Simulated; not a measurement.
Reactions of `O[SiH2][SiH2][SeH]`.

Isolated molecules relaxed with PBE0-D4/def2-TZVP; ΔE leaves out vibrations. CCSD(T)/CBS adds triple-zeta CCSD(T) − MP2 to the extrapolated MP2 energy (def2 sets, frozen cores). This one scheme is used for every species. For Se outer-core shells are correlated without core-valence functions, which leaves a few kJ/mol of doubt a bond. Scalar relativity is left out up to krypton. One conformer a species, not always the lowest.

| reaction | MP2/CBS(def2) (kJ/mol) |
| --- | --- |
| `O[SiH2][SiH2][SeH]` → `O[SiH]` + `[SiH3][SeH]` | 197 |
| `O[SiH2][SiH2][SeH]` + `C[SiH3]` → `[SiH3]C[SiH2][SeH]` + `O[SiH3]` | -15 |
| `O[SiH2][SiH2][SeH]` + `N[Si](O)(Cl)Cl` → `O[SiH2]N[Si](O)(Cl)Cl` + `[SiH3][SeH]` | -84 |
| `O[SiH2][SiH2][SeH]` + `C=N` → `C=N[SiH2][SiH2]O` + H₂Se | 37 |
| `O[SiH2][SiH2][SeH]` + `NBO` → `NB(O)[SeH]` + `O[SiH2][SiH3]` | 31 |
| `O[SiH2][SiH2][SeH]` + `O[SiH]1C=C1` → `O[SiH2]O[SiH]1C=C1` + `[SiH3][SeH]` | -129 |
| `O[SiH2][SiH2][SeH]` + `OCF` → `FCO[SiH2][SeH]` + `O[SiH3]` | -100 |
| `O[SiH2][SiH2][SeH]` + `N[SiH3]` → `O[SiH2]N[SiH3]` + `[SiH3][SeH]` | -84 |
| `O[SiH2][SiH2][SeH]` + CH₄ → `C[SiH2][SiH2][SeH]` + H₂O | 87 |
| `O[SiH2][SiH2][SeH]` → `O[SiH2][SeH]` + `[SiH2]` | 242 |

Question: Give the CCSD(T)/CBS values in the same order. (Best estimate.)

Answer: Computed: 185, -8, -79, 36, 29, -124, -93, -78, 86, 227 kJ/mol.

Largest T1 diagnostic: 0.016, for `O[SiH]`.

Wall-clock times of runs on species here (3 to 12 atoms): PBE0-D4/def2-TZVP relaxation (25 runs), 0.8 to 95 s each on 2 to 4 threads, plus one NVIDIA H100 GPU for 2 of the runs; PBE0-D4/def2-TZVP vibrational analysis (18 runs), 0.8 s to 3 min each on 2 to 4 threads. They ran on various AMD EPYC, Arm Neoverse and Intel Xeon processors (where recorded). Some hosts and some GPUs were shared, so the times are rough. The program was a development build.
